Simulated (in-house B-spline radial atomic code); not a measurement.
Successive ionisation energies of californium; each step leads to the configuration of the next row (after the last: [Kr] 4d10 4f2). Dirac energy differences include first-order Breit, QED and recoil terms. NIST's values go from ground level to ground level; the uncertainty of those that are theory runs from under 0.1 % in few-electron ions to several per cent in heavy many-electron ones. Computed with a radial B-spline atomic code at the basis-set limit: Dirac-Hartree-Fock, average of the configuration, finite nuclei.

| ion | configuration | ionisation energy (eV) | tabulated value (eV) | computed minus tabulated (eV) | highest orbital | largest mean radius (bohr) |
| --- | --- | --- | --- | --- | --- | --- |
| Cf36+ | [Kr] 4d10 4f14 5s2 | 1415.1 | 1420 | -4.9 | 5s1/2 | 0.5439 |
| Cf37+ | [Kr] 4d10 4f14 5s1 | 1459.0 | 1470 | -11.0 | 5s1/2 | 0.54084 |
| Cf38+ | [Kr] 4d10 4f14 | 1751.3 | 1620 | 131.3 | 4f7/2 | 0.31943 |
| Cf39+ | [Kr] 4d10 4f13 | 1823.5 | 1700 | 123.5 | 4f7/2 | 0.31753 |
| Cf40+ | [Kr] 4d10 4f12 | 1896.8 | 1790 | 106.8 | 4f7/2 | 0.31564 |
| Cf41+ | [Kr] 4d10 4f11 | 1971.2 | 1880 | 91.2 | 4f7/2 | 0.31375 |
| Cf42+ | [Kr] 4d10 4f10 | 2046.6 | 1960 | 86.6 | 4f7/2 | 0.31188 |
| Cf43+ | [Kr] 4d10 4f9 | 2123.1 | 2050 | 73.1 | 4f7/2 | 0.31002 |
| Cf44+ | [Kr] 4d10 4f8 | 2200.6 | 2130 | 70.6 | 4f7/2 | 0.3085 |
| Cf45+ | [Kr] 4d10 4f7 | 2279.1 | 2220 | 59.1 | 4f7/2 | 0.30708 |
| Cf46+ | [Kr] 4d10 4f6 | 2358.6 | 2320 | 38.6 | 4f7/2 | 0.30566 |
| Cf47+ | [Kr] 4d10 4f5 | 2439.2 | 2410 | 29.2 | 4f7/2 | 0.30425 |
| Cf48+ | [Kr] 4d10 4f4 | 2520.8 | 2490 | 30.8 | 4f7/2 | 0.30283 |
| Cf49+ | [Kr] 4d10 4f3 | 2603.5 | 2580 | 23.5 | 4f7/2 | 0.30142 |

Where a p, d or f electron is removed, the computed value is a mean over both j, so it misses the tabulated one by a part of the spin-orbit splitting; averaging over terms and missing correlation add to the gap, relatively most at low charge.

Run times: 15 timed runs behind this needed 0.6 to 1.8 s of wall time each (median 0.91 s), on one thread (processor not recorded).
